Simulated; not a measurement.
Reactions of CH₆SSeSi (`C[Se][SiH2]S`).

Computed with an electronic-structure code on PBE0-D4/def2-TZVP structures; ΔE is electronic, products minus reactants. CBS: MP2 limit from def2 TZ/QZ plus the TZ coupled-cluster correction, frozen cores. This one scheme is used for every species. DFT in def2-TZVPP. For Ge, Se outer-core shells are correlated without core-valence functions, which leaves a few kJ/mol of doubt a bond. Scalar relativity is left out up to krypton. Each species was taken in one conformer, which may not be the lowest.

| reaction | CCSD(T)/CBS(def2) (kJ/mol) |
| --- | --- |
| `C[Se][SiH2]S` + `CN[Si](O)(F)Cl` → `CN[Si](F)(Cl)OC` + `S[SiH2][SeH]` | 57 |
| `C[Se][SiH2]S` + `BNC` → `BN(C)[SiH2]S` + `C[SeH]` | 34 |
| `C[Se][SiH2]S` + `[OH][GeH3]` → `C[Se][GeH2][OH]` + `[SiH3]S` | 1 |
| `C[Se][SiH2]S` + `CO[SiH2][SiH3]` → `CO[SiH2][Se]C` + `[SiH3][SiH2]S` | ? |
| `C[Se][SiH2]S` + `N#CBF` → `FB[SiH2]S` + `C[Se]C#N` | 165 |

(1) Fill in the missing values. (Best estimate.)

Largest T1 diagnostic: 0.015, for `N#CBF`.

Answers

(1) Computed: `C[Se][SiH2]S` + `CO[SiH2][SiH3]` → `CO[SiH2][Se]C` + `[SiH3][SiH2]S`: -6.1 kJ/mol.

Wall-clock times of runs on species here: PBE0-D4/def2-TZVP vibrational analysis (10 runs), 11 s to 2.9 min each. They ran on 2 to 4 threads of various Arm Neoverse and Intel Xeon processors (where recorded). Some shared hosts; development build.
